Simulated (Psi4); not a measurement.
CuF (SMILES [F][Cu]), singlet, at a GFN2-xTB geometry (such geometries of metal compounds can be far from the true shape).

The Psi4 input:
```
memory 2 GB

molecule {
0 1
  Cu   -0.00000000   -0.00000000   -0.40615773
  F     0.00000000    0.00000000    1.30873047
}

set basis def2-tzvp

energy('scf')
print_variables()
```

Problem. What does this run give for the number of basis functions, total energy, nuclear repulsion energy, dipole moment?

Solution. 
```yaml
number_of_basis_functions: 76
total_energy: -1738.4118 Eh
nuclear_repulsion_energy: 80.5389 Eh
dipole_moment: 6.24 D
```
